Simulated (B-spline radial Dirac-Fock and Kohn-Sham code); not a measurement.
# Electron momentum distribution of Cm³⁺: Compton profiles

System: Cm³⁺, configuration 1s2 2s2 2p6 3s2 3p6 3d10 4s2 4p6 4d10 4f14 5s2 5p6 5d10 5f5 6s2 6p6 7s2 (not the ground configuration).

The run's input, task.json:

```json
{"items": [{
  "Z": 96,
  "q": 3,
  "cfg": [[1, 0, 2], [2, 0, 2], [2, 1, 6], [3, 0, 2], [3, 1, 6], [3, 2, 10], [4, 0, 2], [4, 1, 6], [4, 2, 10], [4, 3, 14], [5, 0, 2], [5, 1, 6], [5, 2, 10], [5, 3, 5], [6, 0, 2], [6, 1, 6], [7, 0, 2]],
  "A": 247,
  "rrms": 5.8153,
  "do": ["scatter"],
  "s": [0.0, 0.05, 0.1, 0.15, 0.2, 0.25, 0.3, 0.35, 0.4, 0.45, 0.5, 0.6, 0.7, 0.8, 0.9, 1.0, 1.1, 1.2, 1.4, 1.6, 1.8, 2.0, 2.5, 3.0, 3.5, 4.0, 5.0, 6.0],
  "pz": [0, 0.1, 0.14, 0.2, 0.28, 0.4, 0.56, 0.8, 1.1, 1.6, 2.2, 3.2, 4.5, 6.3, 9.0, 13.0, 18.0, 25.0, 36.0, 50.0, 71.0],
  "hv_scatter": [2000, 8047.8, 17479.3, 20000, 50000, 100000, 200000, 500000]
}]}
```

Launch: `python xray_run.py task.json out`

Method: the impulse approximation on Dirac-Fock densities. Computed with a radial finite-basis atomic code. pz is in atomic units of momentum; subshell profiles are per electron, for a selection of subshells; open shells are spread over both j values by their weights.

```csv
pz,J total,J 1s1/2,J 3d5/2,J 4f7/2,J 7s1/2
0,11.25,0.00693,0.0239,0.0442,1.10
0.1,11.11,0.00693,0.0239,0.0442,1.04
0.14,10.98,0.00693,0.0239,0.0442,0.983
0.2,10.73,0.00693,0.0239,0.0442,0.870
0.28,10.32,0.00693,0.0239,0.0442,0.693
0.4,9.679,0.00693,0.0239,0.0442,0.433
0.56,8.962,0.00693,0.0239,0.0442,0.199
0.8,8.221,0.00693,0.0239,0.0442,0.0976
1.1,7.392,0.00693,0.0239,0.0442,0.0900
1.6,6.113,0.00693,0.0239,0.0442,0.0321
2.2,5.190,0.00693,0.0239,0.0441,0.00911
3.2,3.962,0.00692,0.0239,0.0440,0.00639
4.5,2.743,0.00690,0.0239,0.0433,0.00133
6.3,2.011,0.00687,0.0237,0.0395,0.000923
9,1.352,0.00680,0.0230,0.0286,0.000221
13,0.7426,0.00666,0.0198,0.0129,0.000115
18,0.4084,0.00642,0.0137,0.00383,3.43e-05
25,0.2055,0.00599,0.00629,0.000666,1.13e-05
36,0.08608,0.00518,0.00147,5.25e-05,6.01e-06
50,0.03592,0.00409,0.000233,3.37e-06,< 1e-6
71,0.01368,0.00268,2.09e-05,< 1e-6,< 1e-6
```

J(0) = 11.25. The 7s1/2 subshell gives the largest part, 20 %.

Mean momentum ⟨p⟩ by subshell (a.u.): 1s1/2 121, 2s1/2 43.0, 2p1/2 55.5, 2p3/2 43.5, 3s1/2 21.1, 3p1/2 25.1, 3p3/2 21.5, 3d3/2 25.8, 3d5/2 24.8, 4s1/2 11.3, 4p1/2 12.8, 4p3/2 11.3, 4d3/2 12.7, 4d5/2 12.3, 4f5/2 13.5, 4f7/2 13.3, 5s1/2 5.78, 5p1/2 6.23, 5p3/2 5.53, 5d3/2 5.67, 5d5/2 5.47, 5f5/2 4.62, 5f7/2 4.53, 6s1/2 2.60, 6p1/2 2.66, 6p3/2 2.28, 7s1/2 1.06.
